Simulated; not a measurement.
Reactions of C₄H₉Br, SMILES `CCC(C)Br`.

Calculated with an electronic-structure code (gas phase, PBE0-D4/def2-TZVP geometries, no zero-point term in ΔE). CCSD(T)/CBS is the MP2 limit (def2-TZVPP, def2-QZVPP) plus CCSD(T) − MP2 in def2-TZVPP, frozen cores. This one scheme is used for every species. DFT in def2-TZVPP. For Br, Ga, Mg, V outer-core shells are correlated without core-valence functions, which leaves a few kJ/mol of doubt a bond. Scalar relativity is left out up to krypton. One conformer a species, not always the lowest.

```json
{"reaction": "`CCC(C)Br` + `F[C]1(S)[NH][AlH]1` → `CS[C]1(F)[NH][AlH]1` + `CC(C)Br`", "CCSD(T)/CBS(def2) (kJ/mol)": "4"}
{"reaction": "`CCC(C)Br` + `[CH3][GaH2]` → `C[CH2][GaH][CH3]` + `CCBr`", "CCSD(T)/CBS(def2) (kJ/mol)": "?"}
{"reaction": "`CCC(C)Br` + `C[CH2][Mg][F]` → `C[CH](C)[Mg][F]` + `CCCBr`", "CCSD(T)/CBS(def2) (kJ/mol)": "24"}
{"reaction": "`CCC(C)Br` + HCl → `CC(Cl)Br` + `CC`", "CCSD(T)/CBS(def2) (kJ/mol)": "?"}
{"reaction": "`CCC(C)Br` + `[NH]=[V]([F])([F])[F]` → `C[N]=[V]([F])([F])[F]` + `CC(C)Br`", "CCSD(T)/CBS(def2) (kJ/mol)": "?"}
{"reaction": "`CCC(C)Br` + `CCC(C)O` → `CC[C@H](C)O[C@@H](C)CC` + HBr", "CCSD(T)/CBS(def2) (kJ/mol)": "23"}
{"reaction": "`CCC(C)Br` + `C[SiH](N)O` → `CN[SiH](C)O` + `CCCBr`", "CCSD(T)/CBS(def2) (kJ/mol)": "52"}
{"reaction": "`CCC(C)Br` + H₂ → `CCBr` + `CC`", "CCSD(T)/CBS(def2) (kJ/mol)": "-44"}
{"reaction": "`CCC(C)Br` + `C=C=CF` → `C=C=C(F)CC` + `CCBr`", "CCSD(T)/CBS(def2) (kJ/mol)": "-9"}
```

**Question.** Fill in the missing values. (Best estimate.)

**Answer.** The program gave: `CCC(C)Br` + `[CH3][GaH2]` → `C[CH2][GaH][CH3]` + `CCBr`: -10.4 kJ/mol; `CCC(C)Br` + HCl → `CC(Cl)Br` + `CC`: +42.2 kJ/mol; `CCC(C)Br` + `[NH]=[V]([F])([F])[F]` → `C[N]=[V]([F])([F])[F]` + `CC(C)Br`: -11.1 kJ/mol.

Largest T1 diagnostic: 0.029, for `[NH]=[V]([F])([F])[F]`, so its coupled-cluster energy is less sure.

Wall-clock times of runs on species here (2 to 27 atoms): PBE0-D4/def2-TZVPP single point (23 runs), 0.05 to 4.7 s each on 2 to 8 threads, plus one NVIDIA H100 GPU for 2 of the runs; CCSD(T)/def2-TZVPP single point (23 runs), 0.1 s to 6.1 min each on 2 to 8 threads, plus one NVIDIA H100 GPU for 2 of the runs. They ran on various AMD EPYC, Arm Neoverse and Intel Xeon processors (where recorded). Some hosts and some GPUs were shared with other jobs. The program was a development build.
